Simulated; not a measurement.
Reactions of C2H7FO2Si2 (`C=C[SiH](O)[SiH](O)F`).

Computed with an electronic-structure code on PBE0-D4/def2-TZVP structures; ΔE is electronic, products minus reactants. CCSD(T)/CBS adds triple-zeta CCSD(T) − MP2 to the extrapolated MP2 energy (def2 sets, frozen cores). This one scheme is used for every species. DFT in def2-TZVPP. def2 core potentials past Kr. For Ge, I outer-core shells are correlated without core-valence functions, which leaves a few kJ/mol of doubt a bond. Scalar relativity is left out up to krypton. Each species was taken in one conformer, which may not be the lowest.

```json
{"reaction": "`C=C[Si@@H](O)[Si@@H](O)F` + `CO[SiH](O)Cl` → `CO[SiH](O)F` + `C=C[Si@H](O)[Si@@H](O)Cl`", "CCSD(T)/CBS(def2) (kcal/mol)": "-2.4"}
{"reaction": "`C=C[Si@@H](O)[Si@@H](O)F` + `[OH][GeH3]` → `O[SiH](F)[O][GeH3]` + `C=C[SiH2]O`", "CCSD(T)/CBS(def2) (kcal/mol)": "-38.4"}
{"reaction": "`C=C[Si@@H](O)[Si@@H](O)F` + `[CH3][AlH][Cl]` → `[CH3][Al]([Cl])[SiH](O)F` + `C=C[SiH2]O`", "CCSD(T)/CBS(def2) (kcal/mol)": "-0.4"}
{"reaction": "`C=C[Si@@H](O)[Si@@H](O)F` + `C=C(N)O` → `C=COC(=C)N` + `O[SiH2][SiH](O)F`", "CCSD(T)/CBS(def2) (kcal/mol)": "?"}
{"reaction": "`C=C[Si@@H](O)[Si@@H](O)F` + `[NH2][GeH2][OH]` → `[OH][GeH2][NH][SiH](O)F` + `C=C[SiH2]O`", "CCSD(T)/CBS(def2) (kcal/mol)": "-29.0"}
{"reaction": "`C=C[Si@@H](O)[Si@@H](O)F` + HI → `C=C[SiH](O)I` + `O[SiH2]F`", "CCSD(T)/CBS(def2) (kcal/mol)": "-28.7"}
{"reaction": "`C=C[Si@@H](O)[Si@@H](O)F` + `C=C(F)Cl` → `C=C[SiH](O)[SiH2]O` + `F/C=C(\\F)Cl`", "CCSD(T)/CBS(def2) (kcal/mol)": "63.4"}
{"reaction": "`C=C[Si@@H](O)[Si@@H](O)F` + CH₃SH → `CS[SiH](O)F` + `C=C[SiH2]O`", "CCSD(T)/CBS(def2) (kcal/mol)": "?"}
{"reaction": "`C=C[Si@@H](O)[Si@@H](O)F` + `NBS` → `O[SiH](F)NBS` + `C=C[SiH2]O`", "CCSD(T)/CBS(def2) (kcal/mol)": "-21.0"}
{"reaction": "`C=C[Si@@H](O)[Si@@H](O)F` + `[OH][GeH3]` → `C=C[SiH](O)[GeH2][OH]` + `O[SiH2]F`", "CCSD(T)/CBS(def2) (kcal/mol)": "?"}
```

(1) Fill in the missing values. (Estimate.)

Largest T1 diagnostic: 0.013, for `C=COC(=C)N`.

Answers

(1) The program gave: `C=C[Si@@H](O)[Si@@H](O)F` + `C=C(N)O` → `C=COC(=C)N` + `O[SiH2][SiH](O)F`: +17.8 kcal/mol; `C=C[Si@@H](O)[Si@@H](O)F` + CH₃SH → `CS[SiH](O)F` + `C=C[SiH2]O`: -20.3 kcal/mol; `C=C[Si@@H](O)[Si@@H](O)F` + `[OH][GeH3]` → `C=C[SiH](O)[GeH2][OH]` + `O[SiH2]F`: -8.0 kcal/mol.

Wall times of runs on species here (2 to 14 atoms): PBE0-D4/def2-TZVPP single point (25 runs), 0.35 to 5.5 s each on 2 to 4 threads, plus one NVIDIA H100 GPU for 5 of the runs; CCSD(T)/def2-TZVPP single point (25 runs), 0.8 s to 6.2 min each on 2 to 4 threads, plus one NVIDIA H100 GPU for 6 of the runs; PBE0-D4/def2-TZVP relaxation (25 runs), 2 s to 2.3 min each on 2 to 4 threads, plus one NVIDIA H100 GPU for 6 of the runs; PBE0-D4/def2-TZVP vibrational analysis (16 runs), 3.6 s to 4 min each on 2 to 4 threads. They ran on various AMD EPYC, Arm Neoverse and Intel Xeon processors (where recorded). Some hosts and some GPUs were shared, and the program was a development build.
